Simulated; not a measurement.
Born–Oppenheimer molecular dynamics of C5H7ClO (14 atoms, charge 0, multiplicity 1). It starts from a relaxed structure.

Computed with RKS PBE-D4/STO-3G.

```json
{
  "ensemble": "NVT, Nosé–Hoover chain",
  "time step": "0.25 fs",
  "steps asked": "166",
  "set temperature": "300 K",
  "thermostat": "time constant 20 fs, chain length 5",
  "seed": "647512"
}
```

First frame:

```xyz
14
Properties=species:S:1:pos:R:3
C -0.692 -0.683 2.123
C 0.124 -0.982 0.829
C -0.414 -0.212 -0.395
Cl -2.117 -0.788 -0.872
C 0.158 0.756 -1.072
C 0.711 1.711 -1.825
O 1.509 1.504 -2.979
H -1.756 -0.941 1.967
H -0.297 -1.282 2.964
H -0.622 0.389 2.386
H 0.087 -2.072 0.612
H 1.187 -0.695 0.970
H 0.626 2.796 -1.599
H 1.483 0.470 -3.079
```

**Question.** What does the run give?

**Answer.** All steps were run.

```
steps done                                               : 166
time covered                                             : 41.5 fs
mean temperature over the second half                    : 231 K
spread of the potential energy over the second half      : 6.1 meV per atom
mean potential energy of the second half above the start : 22.1 meV per atom
```

The conserved energy stayed within 0.036 meV per atom of its start (net change 0.027 meV per atom), so the integration is sound. The mean temperature of the second half is 23 % below the set value. A run of 0.042 ps of so small a system gives no equilibrium averages. Limits of this set-up: minimal basis.

**Question.** What happens to the structure?

**Answer.** The same pairs are bonded in the first frame and the last. Pairs count as bonded within 1.25 times the sum of covalent radii (0.12 Å more for H–H). This is one draw of velocities; another would differ in detail.

**Question.** How do temperature and energy run in time?

**Answer.** 
```
time (fs)  T (K)  potential energy less start (eV)  conserved less start (meV/atom)
      0.0    300                             0.000                             0.00
      2.0    244                             0.086                             0.01
      4.0    173                             0.199                             0.02
      6.0    134                             0.262                             0.02
      8.0    138                             0.261                             0.02
     10.0    163                             0.230                             0.01
     12.0    142                             0.274                             0.02
     14.0    137                             0.294                             0.02
     16.0    136                             0.311                             0.02
     18.0    163                             0.287                             0.02
     20.0    218                             0.225                             0.01
     22.0    244                             0.212                             0.02
     24.0    265                             0.206                             0.01
     26.0    221                             0.294                             0.03
     28.0    212                             0.323                             0.03
     30.0    270                             0.248                             0.01
     32.0    289                             0.232                             0.02
     34.0    266                             0.280                             0.01
     36.0    186                             0.412                             0.03
     38.0    173                             0.440                             0.03
     40.0    195                             0.416                             0.02
```

Run time: 5.7 min on 1 CPU thread of a shared host.
